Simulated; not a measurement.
The cluster NbC8⁺, relaxed as a singlet with RKS PBE-D4/def2-SVP, starting from the GFN2-xTB geometry. Force threshold 0.02 eV/Å.

In the def2 sets Nb takes a core potential; there is no spin–orbit coupling. The restricted singlet is unstable towards broken spin symmetry in Hartree–Fock (as tested in another run); at PBE-D4/def2-SVP this wasn't settled. The relaxation made no stability test and no search for a lower SCF solution. No other spin state of charge 1 was run. Another isomer (singlet) lies 2.89 eV lower at PBE0-D4/def2-TZVP; other spin states weren't run for this one.

Start:

```tsv
atom	x (Å)	y (Å)	z (Å)
Nb1	1.4584	-0.9295	-2.9990
C2	1.0533	-2.8931	-2.2205
C3	-1.3351	2.1341	2.7819
C4	-0.3231	1.0436	0.6930
C5	0.1880	0.4967	-0.3682
C6	-0.8177	1.5738	1.7166
C7	0.9150	-4.0707	-1.9825
C8	0.6871	-0.0363	-1.4054
C9	-1.8261	2.6814	3.7840
```

```json
{"step": "1", "energy (eV)": "-9808.5869", "largest force component (eV/Å)": "9.314", "SCF passes": "90"}
{"step": "2", "energy (eV)": "-9810.1200", "largest force component (eV/Å)": "1.526", "SCF passes": "49"}
{"step": "3", "energy (eV)": "-9810.2149", "largest force component (eV/Å)": "0.451", "SCF passes": "28"}
{"step": "4", "energy (eV)": "-9810.2183", "largest force component (eV/Å)": "0.107", "SCF passes": "30"}
{"step": "5", "energy (eV)": "-9810.2189", "largest force component (eV/Å)": "0.203", "SCF passes": "27"}
{"step": "6", "energy (eV)": "-9810.2206", "largest force component (eV/Å)": "0.045", "SCF passes": "28"}
{"step": "7", "energy (eV)": "-9810.2208", "largest force component (eV/Å)": "0.014", "SCF passes": "29"}
```

Force components are those of the run's own axes.

End:

```xyz
9

Nb    1.408   -1.045   -2.899
C     1.058   -2.770   -2.228
C    -1.331    2.128    2.772
C    -0.307    1.035    0.657
C     0.198    0.487   -0.389
C    -0.820    1.582    1.716
C     0.924   -4.065   -2.000
C     0.723   -0.044   -1.474
C    -1.853    2.693    3.845
```

By distances, no bond broke or formed. The bond that changes most is Nb1–C2, from 2.15 to 1.88 Å (atoms count from 1).

No frequencies were taken in this run, so the end may be a saddle point.

Run time 8 s (4 threads of Intel Xeon on a shared host).
